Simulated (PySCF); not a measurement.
These are B3LYP-D3(BJ)/def2-TZVP // TPSS-D3(BJ)/def2-SVP (PySCF) values and carry that method's errors. All species are isolated molecules in the gas phase. One relaxed conformer stands for a flexible species; it need not be the lowest. B3LYP has the VWN-RPA correlation part, as in Gaussian. 

Reference species: [Zn(N(CH3)2)2] (neutral, multiplicity 1).

- charge on the central atom (Mulliken): 0.18 e
- HOMO: -5.53 eV
- coordination number: 2
- charge on the central atom (meta-Löwdin): 1.12 e

Changed species: [Zn(F)2] (0 of 2 F replaced by N(CH3)2; the reference has 2 of 2 F replaced by N(CH3)2).

Task: Predict the effect on the charge on the central atom (Mulliken), HOMO, coordination number and charge on the central atom (meta-Löwdin).

Result: the charge on the central atom (Mulliken) goes up by 0.76 e, to 0.94 e; the HOMO falls by 4.76 eV, to -10.29 eV; the coordination number stays essentially unchanged; the charge on the central atom (meta-Löwdin) goes up by 0.31 e, to 1.43 e.
